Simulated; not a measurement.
Computed with an electronic-structure code on PBE0-D4/def2-TZVP structures; ΔE is electronic, products minus reactants. CCSD(T)/CBS adds triple-zeta CCSD(T) − MP2 to the extrapolated MP2 energy (def2 sets, frozen cores). Functionals use def2-TZVPP. B3LYP here is the variant with VWN-RPA as its local correlation; programs differ in this. Each species was taken in one conformer, which may not be the lowest.

Reaction (substitution at a C–Si bond): `C[SiH](F)B[SiH3]` + `NB(F)[SiH2]Cl` → `CNB(F)[SiH2]Cl` + `F[SiH2]B[SiH3]`

`C[SiH](F)B[SiH3]`:

Z-matrix (Å, degrees):
```
C
Si 1 1.866
H 1 1.093 2 110.1
H 1 1.092 2 111.5 3 -120.1
H 1 1.093 2 110.3 3 119.5
F 2 1.612 1 107.9 3 55.4
B 2 2.001 1 111.8 3 178.2
H 2 1.493 1 110.2 3 -60.0
Si 7 2.004 2 124.2 1 -120.2
H 7 1.199 2 116.4 1 63.2
H 9 1.496 7 104.2 2 -81.6
H 9 1.488 7 114.8 2 160.5
H 9 1.488 7 112.9 2 35.1
```

`NB(F)[SiH2]Cl`:

Cartesian coordinates in Å:
```
N -0.463 -1.497 0.416
B -0.216 -0.189 0.805
F -0.397 0.161 2.088
Si 0.413 1.196 -0.535
Cl 0.554 0.263 -2.386
H -0.340 -1.801 -0.534
H -0.775 -2.212 1.055
H -0.531 2.332 -0.689
H 1.756 1.746 -0.219
```

`CNB(F)[SiH2]Cl`:

Cartesian coordinates in Å:
```
C 0.466 1.402 1.538
N -0.129 0.529 0.550
B 0.539 -0.333 -0.304
F 1.880 -0.413 -0.259
Si -0.495 -1.475 -1.618
Cl -2.513 -1.043 -1.362
H 1.548 1.286 1.516
H 0.228 2.449 1.335
H 0.114 1.158 2.544
H -1.135 0.564 0.490
H -0.333 -2.934 -1.393
H -0.168 -1.190 -3.039
```

`F[SiH2]B[SiH3]`:

```xyz
10

F     2.243    0.064   -0.848
Si    0.851   -0.415   -1.495
B    -0.690   -0.261   -0.237
Si   -0.590    0.461    1.629
H     0.624    0.418   -2.709
H     1.022   -1.836   -1.910
H    -1.756   -0.576   -0.686
H    -0.732    1.939    1.444
H     0.716    0.206    2.292
H    -1.687   -0.001    2.521
```

| level | ΔE (kJ/mol) | difference from CCSD(T)/CBS |
| --- | --- | --- |
| PBE-D4 | 75.3 | -1.5 |
| r2SCAN-D4 | 79.7 | 2.9 |
| B3LYP-D4 | 74.2 | -2.6 |
| ωB97X-V | 74.5 | -2.3 |
| ωB97M-V | 79.1 | 2.3 |
| B3LYP | 73.1 | -3.7 |
| CCSD(T)/def2-TZVPP | 74.8 | -2.0 |
| MP2/def2-QZVPP | 79.9 | 3.1 |
| HF/CBS(def2) | 70.5 | -6.3 |
| MP2/CBS(def2) | 80.9 | 4.1 |
| CCSD(T)/CBS | 76.8 | 0 |

Largest T1 diagnostic among the species: 0.013.

In def2-TZVPP, CCSD(T) changes the Hartree–Fock value by +4.0 kJ/mol (the triples alone add +0.1 kJ/mol) and MP2 changes it by +8.0 kJ/mol.

CCSD(T)/CBS has its own doubt, a few kJ/mol and more with outer-core shells, so smaller differences from it don't rank the levels.

Wall times of runs on species here (9 to 13 atoms): PBE-D4/def2-TZVPP single point (4 runs), 2.2 to 3.6 s each on 2 to 4 threads, plus one NVIDIA H100 GPU for one of the runs; B3LYP-D4/def2-TZVPP single point (4 runs), 4 to 6 s each on 2 to 4 threads, plus one NVIDIA H100 GPU for one of the runs; MP2/def2-QZVPP single point (4 runs), 4.9 to 28 s each on 2 to 4 threads, plus one NVIDIA H100 GPU for one of the runs; PBE0-D4/def2-TZVP vibrational analysis (2 runs), 1.9 to 2.7 min each on 2 to 4 threads. They ran on various AMD EPYC and Arm Neoverse processors (where recorded). Some hosts and some GPUs were shared, and the program was a development build.
